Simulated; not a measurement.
`C[SiH](F)BS` + HBr → `C[SiH](F)Br` + `BS` at 600 K and 1 bar (cleavage of the Si–B bond).

Gas-phase electronic energies from the program, PBE0-D4/def2-TZVP geometries. CCSD(T)/CBS is the MP2 limit (def2-TZVPP, def2-QZVPP) plus CCSD(T) − MP2 in def2-TZVPP, frozen cores. This one scheme is used for every species. For Br outer-core shells are correlated without core-valence functions, which leaves a few kJ/mol of doubt a bond. Scalar relativity is left out up to krypton. One conformer a species, not always the lowest.

```json
{"species": "`C[SiH](F)BS`", "CCSD(T)/CBS energy (Eh)": "-853.19639", "H − E (kJ/mol)": "254.9", "S (J/(mol·K))": "473.1"}
{"species": "HBr", "CCSD(T)/CBS energy (Eh)": "-2573.91920", "H − E (kJ/mol)": "33.5", "S (J/(mol·K))": "219.1"}
{"species": "`C[SiH](F)Br`", "CCSD(T)/CBS energy (Eh)": "-3002.78099", "H − E (kJ/mol)": "180.9", "S (J/(mol·K))": "403.4"}
{"species": "`BS`", "CCSD(T)/CBS energy (Eh)": "-424.38198", "H − E (kJ/mol)": "108.7", "S (J/(mol·K))": "286.1"}
```

H − E and S are ideal-gas, rigid-rotor, harmonic terms from PBE0-D4/def2-TZVP, for one conformer and one mirror image of each species. 1 Eh = 2625.50 kJ/mol, R = 8.31446 J/(mol·K).

Q: By hand: ΔE, ΔH, ΔS and ΔG.

A: ΔE = (-3002.78099) + (-424.38198) − (-853.19639) − (-2573.91920) = -0.04738 Eh = -124.4 kJ/mol. Δ(H − E) = 180.9 + 108.7 − 254.9 − 33.5 = 1.2, so ΔH = -123.2 kJ/mol. ΔS = 403.4 + 286.1 − 473.1 − 219.1 = -2.7 J/(mol·K). ΔG = -123.2 − 600 × (-2.7)/1000 = -121.6 kJ/mol.

Q: By hand: the equilibrium constant, and the temperature at which ΔG would vanish if ΔH and ΔS stayed fixed.

A: log₁₀ K = −ΔG/(RT ln 10) = 10.6. ΔG = 0 at ΔH/ΔS = 45630 K, far beyond where these terms or the molecules hold.

The number of gas molecules stays the same, so ΔS is small and ΔH decides. A doubt of 5 kJ/mol in ΔE shifts log₁₀ K by 0.4 here. Other conformers and mirror images would add mixing entropy, several J/(mol·K) or more a flexible species. Modes under 60 cm⁻¹, often nearly free rotors, make the harmonic entropy too high. These are equilibria of isolated gas molecules and say nothing of rates. Largest T1 diagnostic: 0.015 (customary marks: 0.02 for closed shells, 0.045 for open ones).

Wall-clock times of runs on species here (2 to 11 atoms): PBE0-D4/def2-TZVPP single point (4 runs), 0.5 to 2.6 s each on 2 to 4 threads; CCSD(T)/def2-QZVPP single point (2 runs), 6.5 to 12 s each on 2 threads; PBE0-D4/def2-TZVP relaxation (4 runs), 2.5 to 21 s each on 2 to 4 threads; MP2/def2-QZVPP single point (2 runs), 14 s each on 4 threads; CCSD(T)/def2-TZVPP single point (4 runs), 0.89 to 61 s each on 2 to 4 threads; PBE0-D4/def2-TZVP vibrational analysis (4 runs), 3.5 s to 2.2 min each on 2 to 4 threads. They ran on various AMD EPYC and Intel Xeon processors (where recorded). Some hosts were shared, so the times are rough. The program was a development build.
